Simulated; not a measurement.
Consider the cleavage of the Si–B bond: `CB[SiH2]O` + CH₃NH₂ → `CN[SiH2]O` + `BC`.

Gas-phase electronic energies from the program, PBE0-D4/def2-TZVP geometries. CCSD(T)/CBS is the MP2 limit (def2-TZVPP, def2-QZVPP) plus CCSD(T) − MP2 in def2-TZVPP, frozen cores. This one scheme is used for every species. Functionals use def2-TZVPP. One conformer a species, not always the lowest.

`CB[SiH2]O`:

```xyz
11

C     0.412   -0.848    1.399
B    -0.298    0.395    0.799
Si   -0.319    0.881   -1.156
O     0.656   -0.040   -2.133
H     1.197   -1.294    0.785
H    -0.395   -1.600    1.478
H     0.770   -0.711    2.423
H    -0.943    1.095    1.535
H     0.165    2.276   -1.344
H    -1.738    0.831   -1.634
H     0.493   -0.984   -2.152
```

CH₃NH₂:

```xyz
7

C     0.061   -0.529   -0.199
N     0.220    0.790    0.390
H    -0.943   -0.751   -0.590
H     0.304   -1.290    0.545
H     0.772   -0.647   -1.020
H    -0.423    0.916    1.161
H     0.009    1.511   -0.287
```

`CN[SiH2]O`:

Z-matrix (Å, degrees):
```
C
N 1 1.446
H 1 1.097 2 113.4
H 1 1.093 2 109.4 3 -120.0
H 1 1.094 2 111.4 3 121.9
Si 2 1.705 1 125.5 3 97.3
H 2 1.008 1 113.7 3 -65.2
O 6 1.652 2 118.0 1 -83.0
H 6 1.489 2 105.4 1 38.4
H 6 1.479 2 107.7 1 160.6
H 8 0.958 6 117.8 2 73.7
```

`BC`:

```xyz
7

B    -0.701    0.475   -0.238
C     0.557   -0.300    0.225
H    -1.736    0.382    0.360
H    -0.685    1.131   -1.240
H     0.593   -0.536    1.290
H     0.463   -1.272   -0.293
H     1.509    0.120   -0.104
```

Task: Is it downhill or uphill in electronic energy at CCSD(T)/CBS, and by how much? (Estimate.)

Result: the program gave: Downhill: ΔE = -22.1 kcal/mol.

Task: What do these levels give: LDA (SPW92), revPBE-D4, PBE0-D4, r2SCANh-D4, r2SCAN0-D4, CAM-B3LYP-D4, PBE-QIDH, BHLYP, LC-ωPBE, HF/def2-QZVPP, MP2/def2-QZVPP, SCS-MP2/def2-QZVPP? (Best estimate.)

Result: the program gave: LDA (SPW92) -19.9, revPBE-D4 -18.4, PBE0-D4 -19.6, r2SCANh-D4 -21.3, r2SCAN0-D4 -21.7, CAM-B3LYP-D4 -23.0, PBE-QIDH -22.0, BHLYP -23.3, LC-ωPBE -20.9, HF/def2-QZVPP -24.8, MP2/def2-QZVPP -24.3, SCS-MP2/def2-QZVPP -24.1 kcal/mol.

Task: What do rigid-rotor, harmonic-oscillator terms from PBE0-D4/def2-TZVP frequencies (298.15 K, 1 bar) make of the CCSD(T)/CBS value? (Best estimate.)

Result: the program gave: ΔZPE = -1.0 kcal/mol, ΔH = -23.2 kcal/mol, ΔS = -7 J/(mol·K), ΔG = -22.7 kcal/mol.

Largest T1 diagnostic among the species: 0.011.

At CCSD(T), def2-SVP lies +1.4 kcal/mol from the extrapolated value and def2-TZVPP +0.1 kcal/mol. From BLYP to BHLYP (50 % exact exchange), in def2-TZVPP and without D4, ΔE moves by −2.9 kcal/mol.

Wall times of runs on species here (7 to 11 atoms): revPBE-D4/def2-TZVPP single point (4 runs), 0.85 to 2.2 s each; CCSD(T)/def2-SVP single point (4 runs), 0.6 to 3.9 s each; LC-wPBE/def2-TZVPP single point (3 runs), 1.5 to 3 s each; r2SCANh-D4/def2-TZVPP single point (4 runs), 1.9 to 5.5 s each; MP2/def2-QZVPP single point (3 runs), 4.9 to 28 s each; CCSD(T)/def2-TZVPP single point (4 runs), 7 s to 6.2 min each. They ran on 2 threads of Arm Neoverse V2 (where recorded). Some hosts were shared, and the program was a development build.
